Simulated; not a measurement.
A made-up structure of C2H3BO, singlet:

B1  (0.935, -2.237, 1.083)
C2  (0.151, -1.458, 0.132)
O3  (-0.674, -0.515, 0.010)
C4  (-0.177, 0.823, -0.263)
H5  (0.907, 0.783, -0.354)
H6  (1.030, -2.651, 2.152)
H7  (-0.654, 1.159, -1.182)
(Å)

It is relaxed with PBE-D4/def2-SVP and then PBE0-D4/def2-TZVP. Atoms count as bonded within 1.22 times the sum of their covalent radii (H–H: 0.88 Å). The end point is not checked to be a true minimum.

Problem. Does its bonding change? (Judge from chemistry; the calculation decides.)

Solution. The calculation gives: No: no bond forms or breaks.

Where it ends: The first stage lowers the energy by 1.70 eV in 9 steps. It ends as C₂H₃BO ([BH][C][O][CH2]):
```xyz
7
angstrom
B 0.6906 -2.2317 1.3277
C 0.1491 -1.2832 0.5778
O -0.5088 -0.4514 -0.1580
C -0.1042 0.6774 -0.6021
H 0.8967 1.0155 -0.3591
H 1.2132 -3.0422 1.9940
H -0.8194 1.2176 -1.2030
```

Labels in which every atom is bracketed show which atoms are joined, not bond orders.

For scale, one of the runs: PBE0-D4/def2-TZVP relaxation, 142 basis functions, launched by `dft run in.yaml --threads 2 --pin off --events-out ev --progress --plain --max-ram 4352MiB`. Hardware: 2 CPU threads of an Intel Xeon, shared host. Wall time about 44 s.
